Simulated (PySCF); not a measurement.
What settings do to a single point of [Bi(NH2)]2+

The sound run of [Bi(NH2)]2+ (singlet) uses PySCF 2.14.0, RKS BP86, Bi def2-SVP with ECP60, N def2-SVP, H def2-SVP; non-relativistic Hamiltonian with scalar-relativistic core potentials where named; density fitting; no spin-orbit coupling, grid (50, 194), threshold 1e-8 Eh and 55 cycles, at the relaxed geometry:

```xyz
4

Bi    0.0000    0.0000   -0.1085
N     0.0000    0.0000    1.9444
H     0.8612    0.0000    2.5451
H    -0.8612    0.0000    2.5451
```

There Bi1 has a Mulliken charge of 1.73 e and the dipole about the centre of mass is 3.52 D. Each run below changes one thing and starts from free metal ions and neutral atoms unless it says otherwise; with 55 cycles, smearing, a level shift and second-order steps follow where DIIS fails, and their cycles count. Energy shifts count from the sound run.

```csv
change,outcome,cycles,energy shift (eV),largest force component (eV/Å),charge on Bi1 (e),dipole about the centre of mass (D)
"charge changed by -3, spin kept, limit 94 cycles",refused,–,–,–,–,–
"grid (15, 26)",converged,12,3.63,1.62,1.65,3.60
```

Q: One further run converged with energy shift (eV) 0.19, largest force component (eV/Å) 1.79, charge on Bi1 (e) 1.71, dipole about the centre of mass (D) 3.78. Which change was it?
A. threshold 1e-05
B. all coordinates × 1.05
C. start from a density of up to 30 smeared cycles (not counted)

A: B.

Q: And the other changes listed?

A: 
```tsv
change	outcome	cycles	energy shift (eV)	largest force component (eV/Å)	charge on Bi1 (e)	dipole about the centre of mass (D)
start from a density of up to 30 smeared cycles (not counted)	converged	8	0.0000	0.01	1.73	3.52
threshold 1e-05	converged	10	0.0000	0.00	1.73	3.51
```

Unsound on purpose, so not properties of the compound: grid (15, 26).

Forces carry noise of the integration grid, about 0.01 to 0.03 eV/Å.

Timing: 6 of the runs behind this (PySCF; inputs of 4 atoms) took 0.7 to 3.1 s of wall time each (median 1.1 s), on 2 threads of Arm Neoverse V1. The hosts were shared, so the times are rough.
